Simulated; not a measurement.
The gradient vanishes at this geometry of C3H5Si (point group C1).

```xyz
9

C     -1.0883     0.1960    -0.2761
Si     0.8163    -1.0166     2.1006
C      1.2539    -0.2638     0.4892
C      0.3909     0.1928    -0.4456
H     -1.5593    -0.6227    -0.8315
H     -1.5323     1.1245    -0.6458
H     -1.3661     0.0804     0.7793
H      2.3165    -0.2456     0.2303
H      0.7683     0.5550    -1.4004
```
Charge 0, spin multiplicity 2.

Q: Minimum or saddle, according to PBE0-D3(BJ)/def2-TZVP, unrestricted as run?

A: Minimum. Vibrational wavenumbers (cm⁻¹): 113, 181, 280, 475, 596, 650, 930, 946, 1022, 1044, 1209, 1347, 1396, 1444, 1463, 1561, 3008, 3073, 3084, 3100, 3143. The finite-difference Hessian keeps the D3 coordination weights fixed. Another start of this set ends 11.6 kcal/mol lower at this level (bonds 2 C–C, 4 C–H, 2 C–Si, 1 H–Si; C1). At this point <S²> = 0.77.
